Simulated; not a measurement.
Results of a calculation; reference values are marked as such.
All-electron atom: the hassium ion Hs10+ in [Rn] 5f12 (the NIST ground configuration). Level of theory: non-relativistic Kohn-Sham, PBE, spin-polarised, spherical densities, point nucleus; open shells are filled with parallel spins first (spin-orbit coupling, left out, can overturn this in heavy ions); relativity is left out, which matters for an element this heavy (a radial shooting solver on a logarithmic mesh with Libxc functionals).

Radial electron density D(r) = 4 pi r^2 rho(r):

```
   r/bohr * D(r) (the largest magnitude, 208, reaches the edge; | marks zero)
 0.001115 |  *
 0.001287 |   *
 0.001499 |    *
 0.001731 |     *
 0.001999 |       *
 0.002309 |         *
 0.002666 |           *
 0.003079 |              *
 0.003585 |                 *
  0.00414 |                    *
 0.004781 |                        *
 0.005521 |                           *
 0.006377 |                              *
 0.007423 |                                 *
 0.008573 |                                   *
 0.009901 |                                    *
  0.01143 |                                    *
  0.01321 |                                   *
  0.01537 |                                  *
  0.01775 |                                  *
   0.0205 |                                   *
  0.02368 |                                      *
  0.02735 |                                          *
  0.03184 |                                               *
  0.03677 |                                                    *
  0.04246 |                                                      *
  0.04904 |                                                     *
  0.05664 |                                                  *
  0.06541 |                                               *
  0.07614 |                                                *
  0.08794 |                                                   *
   0.1016 |                                                      *
   0.1173 |                                                     *
   0.1355 |                                                *
   0.1577 |                                         *
   0.1821 |                                       *
   0.2103 |                                         *
   0.2429 |                                          *
   0.2805 |                                      *
   0.3266 |                           *
   0.3771 |                  *
   0.4356 |               *
    0.503 |                 *
   0.5809 |                 *
   0.6763 |              *
    0.781 |          *
    0.902 |      *
    1.042 |    *
    1.203 |   *
    1.389 |  *
    1.617 |*
    1.868 |*
    2.157 *
    2.491 *
    2.877 *
     3.35 *
```

D(r) has 5 maxima, at r = 0.0106, 0.0431, 0.107, 0.237, 0.554 bohr, and minima at 0.0175, 0.0692, 0.179, 0.439 bohr, inside which lie 1.88, 11.37, 31.59, 62.03 electrons.

The run behind this took 0.25 s of wall time on one thread (processor not recorded).
